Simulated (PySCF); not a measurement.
Species: 4-methoxybenzylamine, C8H11NO.
Bonds: C1–O2, O2–C3, C3–C4 (aromatic), C4–C5 (aromatic), C5–C6 (aromatic), C6–C7, C7–N8, C6–C9 (aromatic), C9–C10 (aromatic), C3–C10 (aromatic). Hydrogens: H11, H12, H13 on C1; H14 on C4; H15 on C5; H16, H17 on C7; H18, H19 on N8; H20 on C9; H21 on C10.

Method: PBE0-D3(BJ)/def2-SVP geometry optimisation, gas phase in PySCF; density fitting, grid level 2; the optimiser is geomeTRIC in internal coordinates, started from a GFN2-xTB structure.

Step 2: E = -11989.8477 eV
```
atom  x, y, z in Å  |  force x, y, z in eV/Å
C1      3.6555    0.1725    0.7406    0.003   0.010   0.026
O2      2.9078   -0.1742   -0.3881    0.010   0.003  -0.003
C3      1.5634   -0.0545   -0.3413   -0.008  -0.006  -0.008
C4      0.8708   -0.4175   -1.5020   -0.025  -0.006  -0.009
C5     -0.5150   -0.3312   -1.5432    0.045   0.056   0.003
C6     -1.2473    0.1262   -0.4421   -0.031  -0.037   0.001
C7     -2.7500    0.2258   -0.4859   -0.005   0.040   0.030
N8     -3.3512   -0.4373    0.6562   -0.014  -0.008  -0.002
C9     -0.5452    0.4767    0.7137   -0.014  -0.023  -0.031
C10     0.8443    0.3934    0.7744    0.033  -0.003  -0.013
H11     3.5243    1.2353    1.0128   -0.001  -0.002   0.000
H12     4.7098    0.0010    0.4876   -0.004   0.000  -0.004
H13     3.3954   -0.4493    1.6160   -0.002   0.000   0.001
H14     1.4459   -0.7726   -2.3593    0.004   0.000   0.004
H15    -1.0422   -0.6228   -2.4566    0.000  -0.002   0.008
H16    -3.0406    1.2915   -0.4422   -0.005  -0.009  -0.021
H17    -3.0951   -0.1394   -1.4763    0.009  -0.028   0.009
H18    -4.3661   -0.3694    0.6173    0.004   0.015   0.014
H19    -3.1207   -1.4296    0.6450   -0.001   0.011  -0.005
H20    -1.1076    0.8069    1.5905   -0.004  -0.006  -0.006
H21     1.3565    0.6784    1.6939    0.007  -0.002   0.004
```

Step 3: E = -11989.8501 eV
```
atom  x, y, z in Å  |  force x, y, z in eV/Å
C1      3.6527    0.1796    0.7499   -0.056  -0.025  -0.044
O2      2.9180   -0.1538   -0.3925   -0.070   0.002  -0.057
C3      1.5704   -0.0494   -0.3530    0.026  -0.011   0.021
C4      0.8786   -0.4068   -1.5171   -0.005   0.000   0.058
C5     -0.5088   -0.3363   -1.5539    0.021   0.088   0.021
C6     -1.2475    0.1060   -0.4497    0.025   0.042   0.005
C7     -2.7513    0.2187   -0.4916    0.053  -0.182   0.037
N8     -3.3528   -0.4041    0.6736    0.016   0.075   0.004
C9     -0.5450    0.4519    0.7070    0.055  -0.065  -0.028
C10     0.8465    0.3772    0.7669   -0.059   0.002  -0.014
H11     3.5023    1.2327    1.0432    0.009   0.041   0.013
H12     4.7099    0.0274    0.5007    0.028   0.000  -0.003
H13     3.3914   -0.4653    1.6065    0.007  -0.016   0.042
H14     1.4558   -0.7454   -2.3785    0.011  -0.019  -0.027
H15    -1.0328   -0.6257   -2.4681   -0.020  -0.012  -0.041
H16    -3.0368    1.2837   -0.4838   -0.001   0.080  -0.012
H17    -3.1029   -0.1797   -1.4662    0.005  -0.022  -0.016
H18    -4.3657   -0.3185    0.6457   -0.027   0.007   0.008
H19    -3.1365   -1.3984    0.6949    0.006  -0.020  -0.022
H20    -1.1095    0.7644    1.5872   -0.025   0.025   0.033
H21     1.3566    0.6520    1.6901    0.000   0.010   0.021
```

Step 4: E = -11989.8544 eV
```
atom  x, y, z in Å  |  force x, y, z in eV/Å
C1      3.6529    0.1847    0.7487   -0.068  -0.043  -0.091
O2      2.9183   -0.1341   -0.3993   -0.045   0.022   0.033
C3      1.5698   -0.0430   -0.3524    0.102  -0.029  -0.044
C4      0.8861   -0.3907   -1.5244   -0.071   0.021   0.078
C5     -0.5012   -0.3308   -1.5632    0.027   0.055   0.029
C6     -1.2452    0.0853   -0.4521    0.011   0.092  -0.020
C7     -2.7489    0.2003   -0.5032    0.041  -0.234   0.069
N8     -3.3579   -0.3616    0.6886    0.043   0.109  -0.003
C9     -0.5492    0.4223    0.7106    0.057  -0.084  -0.004
C10     0.8431    0.3594    0.7739   -0.070  -0.012  -0.042
H11     3.4917    1.2297    1.0634    0.008   0.050   0.016
H12     4.7101    0.0490    0.4914    0.040   0.002   0.009
H13     3.4011   -0.4805    1.5924    0.007  -0.019   0.045
H14     1.4689   -0.7113   -2.3889    0.015  -0.015  -0.021
H15    -1.0213   -0.6124   -2.4821   -0.026  -0.008  -0.046
H16    -3.0306    1.2645   -0.5486   -0.005   0.107  -0.023
H17    -3.0980   -0.2453   -1.4582   -0.003  -0.012  -0.015
H18    -4.3685   -0.2561    0.6648   -0.031  -0.003  -0.003
H19    -3.1571   -1.3565    0.7544   -0.004  -0.044  -0.019
H20    -1.1210    0.7141    1.5930   -0.028   0.034   0.033
H21     1.3493    0.6229    1.7024    0.001   0.013   0.017
```

**Question.** Estimate the geometry and energy of step 5. (The exact step hangs on the optimiser's Hessian estimate; all steps are aligned on step 4, rigid shifts and turns removed.)

**Answer.** E = -11989.8596 eV, largest force 0.301 eV/Å
```
atom  x, y, z in Å  |  force x, y, z in eV/Å
C1      3.6497    0.2075    0.7544   -0.079  -0.048  -0.165
O2      2.9288   -0.0634   -0.4175   -0.038   0.007   0.098
C3      1.5772   -0.0260   -0.3658    0.056   0.008  -0.006
C4      0.8988   -0.3253   -1.5544    0.049  -0.001  -0.092
C5     -0.4876   -0.3031   -1.5978    0.127  -0.053   0.172
C6     -1.2347    0.0103   -0.4551   -0.160   0.225  -0.119
C7     -2.7379    0.1174   -0.5360   -0.033  -0.174   0.171
N8     -3.3691   -0.1930    0.7306    0.088   0.115  -0.021
C9     -0.5550    0.3035    0.7269    0.059  -0.163  -0.079
C10     0.8397    0.2816    0.7807   -0.041   0.001   0.081
H11     3.4470    1.2229    1.1363    0.005   0.030   0.012
H12     4.7115    0.1317    0.4901    0.028   0.000   0.021
H13     3.4241   -0.5219    1.5521    0.008  -0.006   0.017
H14     1.4912   -0.5768   -2.4355    0.019  -0.002  -0.023
H15    -1.0015   -0.5487   -2.5318    0.002   0.021  -0.003
H16    -3.0064    1.1565   -0.7906   -0.001   0.067  -0.051
H17    -3.0813   -0.5028   -1.3915   -0.023   0.016  -0.001
H18    -4.3681   -0.0130    0.7012   -0.029  -0.046  -0.018
H19    -3.2306   -1.1713    0.9689   -0.048  -0.070   0.006
H20    -1.1423    0.5219    1.6215    0.005   0.056  -0.011
H21     1.3390    0.5018    1.7244    0.005   0.016   0.012
```

The energy changes by -0.0052 eV. The first-order estimate −F·Δx gives -0.0155 eV and the mean of the old and new forces, exact on a quadratic surface, -0.0036 eV. The step makes an angle of 87° with the force vector and moves no atom by more than 0.293 Å.

The cost below is that of the whole optimisation. Time: 3.5 min of wall time; peak memory 0.90 GiB. Hardware: one thread, Arm Neoverse V1 (aarch64), no GPU, shared host with 32 logical CPUs at a one-minute load of 8.2.
